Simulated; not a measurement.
All-electron atom: the lawrencium ion Lr5+ in [Rn] 5f12. All-electron calculation, scalar-relativistic Kohn-Sham, SCAN, spin-polarised, spherical densities, finite nucleus; open shells are filled with parallel spins first (spin-orbit coupling, left out, can overturn this in heavy ions); meta-GGA in the generalised Kohn-Sham scheme; Fermi nuclear charge, rms radius 5.95 fm (estimated from 0.836 A^(1/3) + 0.57 fm). Program: a radial shooting solver on a logarithmic mesh with Libxc functionals.

Unscreened Slater integrals over Kohn-Sham orbitals (cm^-1). They are taken over the spin-up orbitals.

F0(5f,5f): 215470
F2(5f,5f): 108550
F4(5f,5f): 71581
F6(5f,5f): 52843
F0(5f,6p): 161450
F2(5f,6p): 68489
G2(5f,6p): 39087
G4(5f,6p): 29911
F0(5f,6s): 186990
G3(5f,6s): 54010
F0(6p,6p): 140160
F2(6p,6p): 77641
F0(6p,6s): 152720
G1(6p,6s): 93884
F0(6s,6s): 171720

Derived for the open shells (J is the average intra-shell exchange parameter used in DFT+U). 5f: F4/F2 = 0.659, F6/F2 = 0.487, J = (286 F2 + 195 F4 + 250 F6)/6435 = 9046 cm^-1.

Time and hardware: the run behind this took 0.38 s (wall time) on one thread (processor not recorded).
